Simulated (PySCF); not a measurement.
Here is a job for PySCF.
```python
from pyscf import gto, scf

mol = gto.Mole()
mol.atom = '''
    C     0.046773    0.704712   -0.204543
    C     1.515152    0.668228   -0.062843
    Cl   -0.860444   -0.685773    0.147169
    H    -0.450456    1.441492   -0.808442
    H     1.902369    1.683393    0.001158
    H     1.804676    0.114343    0.829105
    H     1.999405    0.181265   -0.919381
'''
mol.basis = '6-31g*'
mol.charge = 0
mol.spin = 1
mol.verbose = 3
mol.build()

mf = scf.UHF(mol)
mf.kernel()
```

**Question.** What does this run give for the number of basis functions, total energy, dipole moment, Mulliken (on the basis functions themselves) charges in atom order?

**Answer.** 
```
Property                                                                                                                        Value
------------------------------------------------------------------  -----------------------------------------------------------------
number of basis functions                                                                                                          54
total energy                                                                                                           -537.500095 Ha
dipole moment                                                                                                                  1.79 D
Mulliken (on the basis functions themselves) charges in atom order  C1 -0.24, C2 -0.51, Cl3 -0.04, H4 0.22, H5 0.19, H6 0.20, H7 0.19
```

These values belong to the state on which the SCF converged, which isn't shown to be the lowest.
